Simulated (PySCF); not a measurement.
Identify the unknown among the candidates.

All candidates are C6H9NO.

* 13C NMR: chemical shifts (computed TMS as zero) by class: 175.2 (1 C), 147.2 (1 C), 116.9 (1 C), 47.2 (1 C), 43.3 (1 C), 27.6 (1 C) ppm [GIAO PBE0/pcSseg-1]
* Dipole: 4.03 D [PBE0/def2-SVPD]
* UV, strongest line: among the 6 lowest singlet transitions: S6 at 7.17 eV (173 nm, f = 0.099) [TDDFT PBE0/def2-SVPD]
* Rotational structure: rotational constants A, B, C: 2.791, 2.139, 1.514 GHz [GFN2-xTB]
* Triplet: lowest triplet excitation (Tamm–Dancoff): 4.38 eV [TDA PBE0/def2-SVPD]
* NMR, other nuclei: isotropic shieldings of nuclei other than C and H, by class: 145 (1 N), -54 (1 O) ppm [GIAO PBE0/pcSseg-1]
* Polarisability: 77.9 au [PBE0/def2-SVPD]
* 1H NMR: chemical shifts (computed TMS as zero) by class: 6.56 (1 H), 5.45 (1 H), 5.40 (1 H), 3.99 (1 H), 3.69 (1 H), 3.35 (1 H), 2.91 (1 H), 2.36 (1 H), 2.22 (1 H) ppm [GIAO PBE0/pcSseg-1]

The electronic properties come from PySCF, for the isolated species, density fitting. Levels stand in brackets. Geometry: GFN2-xTB, one conformer, isolated molecule. Each NMR value is the plain mean over a class of atoms that symmetry, rotation or inversion makes alike.

Task: Which candidate is it?
A. `C#CC(=O)N(C)CC`
B. `C=C[C@H]1CCNC1=O`
C. `C#CC[C@@H](C)C(N)=O`

Result: B. It is `C=C[C@H]1CCNC1=O`. Numbering: `[CH2:1]=[CH:2][C@H:3]1[CH2:4][CH2:5][NH:6][C:7]1=[O:8]`. Its formula, C6H9NO, gives 3 degrees of unsaturation: 1 ring and 2 π bonds in the structure found. 6 carbons fall into 6 classes; from least to most shielded: amide carbonyl carbon [C7] (175.2 ppm), alkene CH carbon [C2] (147.2 ppm), terminal =CH2 carbon [C1] (116.9 ppm), sp3 carbon next to a carbonyl [C3] (47.2 ppm), ring sp3 carbon bound to nitrogen [C5] (43.3 ppm), ring CH2 carbon [C4] (27.6 ppm). Hydrogen classes from least to most shielded: 1 H on an alkene CH carbon, C2 (6.56 ppm), 1 H on a terminal =CH2 carbon, C1 (5.45 ppm), 1 H on a terminal =CH2 carbon, C1 (5.40 ppm), 1 H on an amide nitrogen, N6 (3.99 ppm), 1 H on an sp3 carbon bound to nitrogen, C5 (3.69 ppm), 1 H on an sp3 carbon bound to nitrogen, C5 (3.35 ppm), 1 H on an sp3 carbon next to a carbonyl, C3 (2.91 ppm), 1 H on a ring CH2 carbon, C4 (2.36 ppm), 1 H on a ring CH2 carbon, C4 (2.22 ppm). The other shieldings belong to: 145 ppm, amide nitrogen [N6]; -54 ppm, amide oxygen [O8]. The optimised geometry has point group C1 and is an asymmetric top.

The others, at the same levels:
- `C#CC(=O)N(C)CC` fails: its computed 13C shifts are 155.5 (1 C), 86.6 (1 C), 80.6 (1 C), 47.4 (1 C), 30.5 (1 C), 15.3 (1 C) ppm, 1H shifts are 3.63 (2 H), 3.15 (3 H), 2.50 (1 H), 1.20 (3 H) ppm and rotational constant A is 2.529 GHz (against 2.791 GHz).
- `C#CC[C@@H](C)C(N)=O` fails: its computed 13C shifts are 175.7 (1 C), 91.1 (1 C), 77.2 (1 C), 42.9 (1 C), 26.6 (1 C), 18.6 (1 C) ppm, 1H shifts are 5.53 (1 H), 4.64 (1 H), 2.28 (1 H), 2.24 (1 H), 2.11 (1 H), 1.59 (1 H), 1.18 (3 H) ppm and rotational constant A is 2.926 GHz (against 2.791 GHz).

Each candidate is one conformer, not necessarily the lowest. Dipoles, sizes and rotational constants follow the conformer. The torsions of the flexible species, by atom-mapped SMILES:
- `[CH:1]#[C:2][C:3](=[O:4])[N:5]([CH3:6])[CH2:7][CH3:8]`: C2–C3–N5–C6 -178°, C3–N5–C7–C8 -90°
- `[CH:1]#[C:2][CH2:3][C@@H:4]([CH3:5])[C:6]([NH2:7])=[O:8]`: C2–C3–C4–C5 171°, C3–C4–C6–N7 84°, H–N7–C6–C4 -14°, H–N7–C6–C4 -173°

The conformers of `C=C[C@H]1CCNC1=O` aren't listed.

Wall times with 17 atoms in the input: PBE0/pcSseg-1 NMR shielding (3 runs), 26 to 36 s each; TDDFT PBE0/def2-SVPD, 44 s. They ran on one thread of Arm Neoverse V1 (where recorded). The times give a sense of scale, and aren't a controlled comparison. Some hosts were shared with other jobs, which can slow a run.
